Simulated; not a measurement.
Results of a calculation; reference values are marked as such.
Species: Lr22+. Configuration: [Hg] 5f1 (the NIST ground configuration).

Level of theory: Dirac Kohn-Sham, exchange-only PBE, spin-unpolarised, spherical densities, point nucleus; open shells fill j = l - 1/2 first (a radial shooting solver on a logarithmic mesh with Libxc functionals).

Energy parts (hartree):
part                   energy
total             -37613.0814
kinetic            50094.4188
electron-nucleus  -99254.7326
Hartree            12114.7130
exchange            -567.4806

Orbitals (lengths in bohr, moments of r in powers of bohr; <r^-3> diverges for s and p1/2):
| orbital | occ. | eigenvalue (hartree) | <r^-3> | small-component weight |
|---|---|---|---|---|
| 1s1/2 | 2 | -5673.512 | - | 1.68e-01 |
| 2s1/2 | 2 | -1124.171 | - | 4.05e-02 |
| 2p1/2 | 2 | -1087.424 | - | 4.07e-02 |
| 2p3/2 | 4 | -835.8526 | 53690 | 3.25e-02 |
| 3s1/2 | 2 | -308.1560 | - | 1.41e-02 |
| 3p1/2 | 2 | -291.6703 | - | 1.41e-02 |
| 3p3/2 | 4 | -231.9679 | 14020 | 1.16e-02 |
| 3d3/2 | 4 | -207.4975 | 2522 | 1.15e-02 |
| 3d5/2 | 6 | -196.3451 | 1801 | 1.10e-02 |
| 4s1/2 | 2 | -97.52691 | - | 5.37e-03 |
| 4p1/2 | 2 | -89.90864 | - | 5.26e-03 |
| 4p3/2 | 4 | -73.38791 | 3963 | 4.33e-03 |
| 4d3/2 | 4 | -61.81387 | 687.4 | 4.11e-03 |
| 4d5/2 | 6 | -58.93474 | 475.4 | 3.91e-03 |
| 4f5/2 | 6 | -43.73682 | 125.8 | 3.57e-03 |
| 4f7/2 | 8 | -42.91640 | 115.8 | 3.48e-03 |
| 5s1/2 | 2 | -36.96042 | - | 1.99e-03 |
| 5p1/2 | 2 | -33.71445 | - | 1.89e-03 |
| 5p3/2 | 4 | -29.00477 | 1147 | 1.57e-03 |
| 5d3/2 | 4 | -24.22922 | 183.6 | 1.39e-03 |
| 5d5/2 | 6 | -23.46901 | 126.9 | 1.33e-03 |
| 6s1/2 | 2 | -18.28818 | - | 8.20e-04 |
| 5f5/2 | 1 | -17.72481 | 28.01 | 1.05e-03 |
| 5f7/2 | 0 | -17.54452 | 25.84 | 1.03e-03 |

The highest occupied level is 5f5/2 at -482.32 eV. The density falls to 0.001 e/bohr^3 at r = 1.85 bohr. Summed over all electrons, <r^2> = 13.73 bohr^2, which gives a Langevin (diamagnetic) susceptibility term of -10.9 x 10^-6 cm^3/mol. For comparison, the ionisation energy in NIST's Atomic Spectra Database is 510 eV (theoretical). In exact Kohn-Sham theory the highest level is minus the ionisation energy, but local and semilocal functionals leave it too shallow, through self-interaction and a potential that decays too fast; potentials with the right tail come closer.

Beside tabulated values, note that spin-unpolarised runs miss the spin-polarisation part of the exchange energy of open shells.

Time and hardware: the calculation behind this took 0.17 s of wall time on one thread of AMD EPYC 7R43. The host was shared, so the time is rough.
